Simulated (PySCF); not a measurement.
Lowest singlet excitation (eV) of eight silicon and germanium compounds: TDA-PBE beside TDA-LC-ωPBE, computed with PySCF for isolated molecules in the bases named; differences from unrounded values. The eight are the first of their class met in an unordered collection, after screening for sound electronic states; none was chosen by its value. Each molecule has one DFT geometry for both levels.

| molecule | basis | TDA-LC-ωPBE |
|---|---|---|
| CH9NO2Si2, SMILES O[SiH](O)CN[SiH3] | def2-SVPD | 6.46 |
| C₂H₉NOSi₂, SMILES [SiH3]/N=C\CO[SiH3] | def2-SVPD | 4.08 |
| CH5N3OSi, SMILES N#CO[SiH](N)N | def2-SVPD | 7.68 |
| CH7FOSi3, SMILES F[SiH2][C@H]1O[SiH2][SiH2]1 | def2-SVPD | 6.15 |
| (1-methylcyclobutyl)silane (C5H12Si), SMILES CC1([SiH3])CCC1 | def2-SVPD | 8.21 |
| Ge(SiH3)2 (GeH6Si2), SMILES [SiH3][Ge][SiH3] (connectivity only; charge and spin as stated), neutral, multiplicity 1 | def2-SVPD | 1.91 |
| GeF2ClBr, SMILES [Cl][Ge]([F])([Br])[F] | def2-SVPD | 6.35 |
| 1,2,2-trisilylethylsilane (C2H14Si4), SMILES [SiH3]C([SiH3])C([SiH3])[SiH3] | def2-SVPD | 7.73 |

Estimate the TDA-PBE values and say how TDA-PBE differs from TDA-LC-ωPBE over the set. (The exact figures need the calculation; the answer reports its results.)


```tsv
molecule	TDA-PBE	difference
CH9NO2Si2, SMILES O[SiH](O)CN[SiH3]	5.05	-1.41
C₂H₉NOSi₂, SMILES [SiH3]/N=C\CO[SiH3]	3.67	-0.40
CH5N3OSi, SMILES N#CO[SiH](N)N	6.15	-1.53
CH7FOSi3, SMILES F[SiH2][C@H]1O[SiH2][SiH2]1	4.79	-1.37
(1-methylcyclobutyl)silane (C5H12Si), SMILES CC1([SiH3])CCC1	6.41	-1.81
Ge(SiH3)2 (GeH6Si2), SMILES [SiH3][Ge][SiH3] (connectivity only; charge and spin as stated), neutral, multiplicity 1	1.87	-0.03
GeF2ClBr, SMILES [Cl][Ge]([F])([Br])[F]	5.09	-1.26
1,2,2-trisilylethylsilane (C2H14Si4), SMILES [SiH3]C([SiH3])C([SiH3])[SiH3]	6.05	-1.68
```
TDA-PBE lies below TDA-LC-ωPBE in 8 and above it in 0 of the eight; the mean signed difference is -1.19 and the largest -1.81 eV.
